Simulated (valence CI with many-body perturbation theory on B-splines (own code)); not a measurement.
# Pa9+: what the settings do

Computed by configuration interaction combined with many-body perturbation theory (CI+MBPT): four valence electrons over a frozen Dirac-Fock core [Xe] 4f14 5d10, radial functions for each j: 5 s, 5 p, 5 d, 5 f, 2 g, with the one-electron correlation potential Σ1, the two-electron term Σ2, the three-electron term Σ3, Breit, model QED; selected CI, second order for the rest, scaled by the run's own slope (own B-spline code, finite nucleus).

No measured spectrum was set against this ion. As an estimate, levels hold to about 250 cm⁻¹ or 0.2 % of their energy and the worst to 1 %, as in measured heavy ions of charge 2 to 7; those with d or f electrons hold less well.

The reference run has the lowest level (6s^2 6p1/2^2) J=0 and an ionisation energy of 138.335 eV. Its largest variational space holds 9999 state functions.

Levels are named by their leading jj configuration (3d3/2^4 stands for four electrons in 3d with j = 3/2), which in mixed levels can hold well under half, so a name can repeat and another be missing.

Changed runs:
A. scale of Σ2 1 → 0
B. screening of Σ1 on → off
C. correlating orbitals by l 2 2 3 3 2 → 4 4 0 0 0; Breit term on → off
D. closed core [Xe] 4f14 5d10 → [Xe] 4f14 5d10 6s1 (bad on purpose)

Excitation energies of the reference run in cm⁻¹, and shifts in cm⁻¹:

```tsv
Level	Reference	A	B	C
(6s^2 6p1/2 6p3/2) J=1	86028	-1202	+655	+605
(6s^2 6p1/2 6p3/2) J=2	92968	-655	+698	+885
(5f5/2 6s^2 6p1/2) J=3	161184	+9633	+2530	+3407
(5f5/2 6s^2 6p1/2) J=2	169285	+7346	+2412	+3316
(5f7/2 6s^2 6p1/2) J=3	172340	+9998	+2711	+3645
(5f7/2 6s^2 6p1/2) J=4	175091	+9191	+2729	+4042
(6s^2 6p3/2^2) J=2	187614	+812	+1487	+2168
(6s^2 6p3/2^2) J=0	204058	-628	+1399	+2401
(6s 6p1/2^2 6p3/2) J=2	242886	-4925	+1374	-295
(5f5/2 6s^2 6p3/2) J=3	254062	+8191	+3220	+4365
(5f5/2 6s^2 6p3/2) J=4	259407	+8111	+3305	+4601
(5f5/2 6s^2 6p3/2) J=2	261729	+8872	+3229	+4678
Ionisation energy (eV)	138.335	+0.382	+0.544	+0.056
```

Run D: It gave no result: the perturbation theory needs a core of closed shells. The program said: "the core must hold closed shells only".

Cost: 4 of the runs behind this needed 60 to 83 s of wall time each, on one thread of Arm Neoverse V2. The hosts were shared with other jobs, which can slow a run.
